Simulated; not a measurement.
Results of a calculation; reference values are marked as such.
Task: The mean radii <r> (bohr) of the occupied orbitals of an atom or ion are listed with their occupations. Code: a radial shooting solver on a logarithmic mesh with Libxc functionals. Model: Dirac Kohn-Sham, exchange-only PBE, spin-unpolarised, spherical densities, point nucleus.

orbital  occ.      <r>
1s1/2       2  0.01176
2s1/2       2  0.04841
2p1/2       2  0.03864
2p3/2       4  0.05012
3s1/2       2   0.1247
3p1/2       2   0.1163
3p3/2       4   0.1354
3d3/2       4   0.1157
3d5/2       6   0.1211
4s1/2       1   0.2458

Name the element and its charge. Open shells, if any, fill j = l - 1/2 first.

Result: Z = 101, mendelevium, charge +72: Md72+ in [Ar] 3d10 4s1. The 1s radius gives Z: for a bare nucleus <r> = (2 gamma + 1)/(2Z) with gamma = sqrt(1 - (Z/c)^2), 0.01164 bohr for Z = 101, and screening makes it slightly larger (0.01176 here). The occupations add up to 29, and the charge is Z minus that.

Time and hardware: the calculation behind this took 0.1 s (wall time) on one thread (processor not recorded).
